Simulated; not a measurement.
Reactions of `[NH2][GeH]([OH])[SH]`.

Computed with an electronic-structure code on PBE0-D4/def2-TZVP structures; ΔE is electronic, products minus reactants. CCSD(T)/CBS is the MP2 limit (def2-TZVPP, def2-QZVPP) plus CCSD(T) − MP2 in def2-TZVPP, frozen cores. This one scheme is used for every species. DFT in def2-TZVPP. def2 core potentials past Kr. For Ge, I, Te outer-core shells are correlated without core-valence functions, which leaves a few kJ/mol of doubt a bond. Scalar relativity is left out up to krypton. One conformer a species, not always the lowest.

| reaction | PBE-D4 (kcal/mol) |
| --- | --- |
| `[NH2][GeH]([OH])[SH]` + H₂ → `[OH][GeH2][SH]` + NH₃ | -1.3 |
| `[NH2][GeH]([OH])[SH]` → NH₃ + `[OH][Ge][SH]` | 8.4 |
| `[NH2][GeH]([OH])[SH]` + H₂Te → `[NH2][GeH]([SH])[TeH]` + H₂O | -9.0 |
| `[NH2][GeH]([OH])[SH]` + `[SiH3][SiH2]I` → `[OH][GeH]([SiH3])[SH]` + `N[SiH2]I` | -12.9 |
| `[NH2][GeH]([OH])[SH]` → `[OH][GeH]` + `NS` | 61.9 |
| `[NH2][GeH]([OH])[SH]` + acetylene → `C#[C][GeH]([NH2])[SH]` + H₂O | 4.9 |
| `[NH2][GeH]([OH])[SH]` + fluoromethane → `[OH][GeH]([SH])[CH2]F` + NH₃ | 7.7 |
| `[NH2][GeH]([OH])[SH]` + fluoromethane → `[NH2][GeH]([OH])[CH2]F` + H₂S | 19.3 |
| `[NH2][GeH]([OH])[SH]` + CH₄ → `[CH3][GeH]([NH2])[SH]` + H₂O | 12.8 |
| `[NH2][GeH]([OH])[SH]` + H–F → `[OH][GeH]([F])[SH]` + NH₃ | -14.1 |

Q: Give the CCSD(T)/CBS values in the same order. (Estimate.)

A: the program gave: -0.6, 12.8, -8.4, -12.9, 66.8, 4.3, 9.6, 18.9, 11.9, -12.7 kcal/mol.

Largest T1 diagnostic: 0.016, for `[OH][GeH]`.

Wall times of runs on species here (2 to 11 atoms): PBE-D4/def2-TZVPP single point (23 runs), 0.1 to 3.4 s each; CCSD(T)/def2-TZVPP single point (23 runs), 0.1 s to 5.6 min each. They ran on 2 to 4 threads of various AMD EPYC, Arm Neoverse and Intel Xeon processors (where recorded). Some hosts were shared, so the times are rough. The program was a development build.
